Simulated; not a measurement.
The holmium ion Ho+, configuration [Kr] 4d10 4f11 5s1 5p6 6s1 5f1 (not the ground configuration). Calculated with a radial shooting solver on a logarithmic mesh with Libxc functionals: scalar-relativistic Kohn-Sham, PBEsol, spin-polarised, spherical densities, point nucleus; open shells are filled with parallel spins first (spin-orbit coupling, left out, can overturn this in heavy ions).

Local quantities along the radius. ELF = 1/(1 + alpha^2) is the electron localisation function; alpha = (tau - tau_W)/tau_unif compares the Pauli kinetic energy density with that of the uniform gas (summed over spins); s = |grad rho|/(2 (3 pi^2)^(1/3) rho^(4/3)) is the reduced gradient; 4 pi r^2 rho is in e/bohr; -r V(r) is the screened charge that the Kohn-Sham potential of spin up presents (atomic units). tau is taken from the large components.

r (bohr)    ELF    alpha       s  4 pi r^2 rho  -r V(r)
0.001701  0.999  0.02617  0.6776         11.49    66.36
0.002381  0.999  0.02963  0.6107         18.84    66.09
0.003305  0.999  0.03563  0.5732         29.47    65.72
0.004625  0.998  0.04681  0.5597         44.32    65.20
0.00642   0.995  0.06797  0.5701         61.72    64.51
0.008913  0.987   0.1131  0.6049         78.55    63.58
0.01247   0.951   0.2261  0.6647         89.08    62.31
0.01731   0.788   0.5185  0.7211         88.16    60.69
0.02403   0.437    1.134  0.6655         80.82    58.60
0.03363   0.346    1.375  0.4022         83.74    55.89
0.04669   0.603   0.8122  0.2814         105.4    52.64
0.06481   0.742   0.5889  0.3868         120.1    48.69
0.09069   0.507   0.9867  0.4908         102.1    43.90
0.1259    0.366    1.316  0.2772         91.93    38.59
0.1762    0.694   0.6640  0.2744         107.1    32.73
0.2446    0.611   0.7986  0.5385         79.35    26.80
0.3395    0.244    1.760  0.3257         48.02    20.89
0.4751    0.677   0.6900  0.2289         57.48    15.23
0.6595    0.623   0.7771  0.5073         41.42    10.48
0.9155    0.326    1.439  0.6037         18.98    7.082
1.281     0.465    1.073  0.5808         10.69    4.859
1.778     0.441    1.126  0.9797         4.788    3.478
2.469     0.148    2.401   1.466         1.358    2.650
3.455     0.249    1.736   1.452        0.4848    2.261
4.796     0.031    5.623   1.575        0.2066    1.879
6.711     0.019    7.268  0.7758        0.1562    1.785
9.316     0.020    7.056   1.756        0.1092    1.704
12.93     0.004    15.43   4.658       0.02422    1.410
18.1      0.000    87.47   17.76      0.001282    1.258

On this mesh the ELF has minima near r = 0.028, 0.11, 0.34, 0.92, 2.5 bohr, which separate the shells, and maxima near 0.065 (0.74), 0.21 (0.73), 0.56 (0.72), 1.5 (0.52), 3.5 (0.25).

Self-consistent cycle (total energy in hartree, residual of the potential): 1: -12603.94133, 7e+00; 2: -12609.19703, 3e+00; 3: -12609.90662, 7e-01; 4: -12609.80792, 8e-01; 5: -12609.90719, 3e-01; 6: -12609.92030, 1e-01; 7: -12609.92328, 3e-02; 8: -12609.92346, 5e-03; 9: -12609.92347, 6e-04; 10: -12609.92347, 2e-04; 11: -12609.92347, 8e-05; 12: -12609.92347, 2e-06; 13: -12609.92347, 1e-07; 14: -12609.92347, 2e-07; 15: -12609.92347, 2e-08; 16: -12609.92347, 4e-09.

Cost: the run behind this needed 0.47 s (wall time) on one thread (processor not recorded).
